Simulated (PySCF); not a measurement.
All of these have the formula C5H8OSi. Computed with PySCF, TDDFT wB97X-D/def2-SVPD, vertical, gas phase, core orbitals frozen in the response. Geometries: GFN2-xTB; one conformer of each isolated species. Triplets are in the Tamm–Dancoff approximation. 'Strongest' means the level of largest summed f among the lowest 8 singlets; it needn't be the same kind of state in each.

Question: Rank by computed lowest singlet excitation energy, lowest first.
A. `C1O[SiH2]C(C=1C)=C`
B. `C=C1C=CCO[SiH2]1`
C. `[SiH3]Cc1ccco1`
D. `C=C1C=CO[SiH2]C1`
E. `C(C)#C/C=C/O[SiH3]`

Answer: A (4.86 eV), D (5.32 eV), E (5.51 eV), B (5.66 eV), C (5.91 eV).

```csv
SMILES,S1 (eV),LUMO (eV),f (strongest),gap (eV),strongest (eV),f (S1),S1 mainly
C=C1[SiH2]OC=C1C,4.86,0.86,0.28,8.71,4.86,0.280,H→L (96%)
C=C1C=CO[SiH2]C1,5.32,1.09,0.38,9.10,5.32,0.378,H→L (94%)
CC#C/C=C/O[SiH3],5.51,1.46,0.44,9.45,5.51,0.444,H→L (89%)
C=C1C=CCO[SiH2]1,5.66,0.73,0.56,9.25,5.66,0.556,H→L (96%)
[SiH3]Cc1ccco1,5.91,1.94,0.31,9.91,5.91,0.313,H→L (86%)
```

H and L stand for HOMO and LUMO.

- `C=C1[SiH2]OC=C1C`: Löwdin shares by element: HOMO carbon 59% or more, oxygen 16% (atoms not listed hold the other 25%); LUMO carbon 74% or more (atoms not listed hold the other 26%).
- `C=C1C=CO[SiH2]C1`: Löwdin shares by element: HOMO carbon 75% or more (atoms not listed hold the other 25%); LUMO carbon 68% or more (atoms not listed hold the other 32%).
- `CC#C/C=C/O[SiH3]`: Löwdin shares by element: HOMO carbon 76% or more (atoms not listed hold the other 24%); LUMO carbon 73% or more (atoms not listed hold the other 27%).
- `C=C1C=CCO[SiH2]1`: Löwdin shares by element: HOMO carbon 82% or more (atoms not listed hold the other 18%); LUMO carbon 78% or more (atoms not listed hold the other 22%).
- `[SiH3]Cc1ccco1`: Löwdin shares by element: HOMO carbon 75% or more (atoms not listed hold the other 25%); LUMO carbon 27% or more, silicon 18%, oxygen 13% (atoms not listed hold the other 43%).

Run times: 5 timed runs behind this (TDDFT wB97X-D/def2-SVPD; inputs of 15 atoms) took 22 to 73 s of wall time each (median 40 s), on one thread of various AMD EPYC and Arm Neoverse processors (where recorded). Some hosts were shared with other jobs.
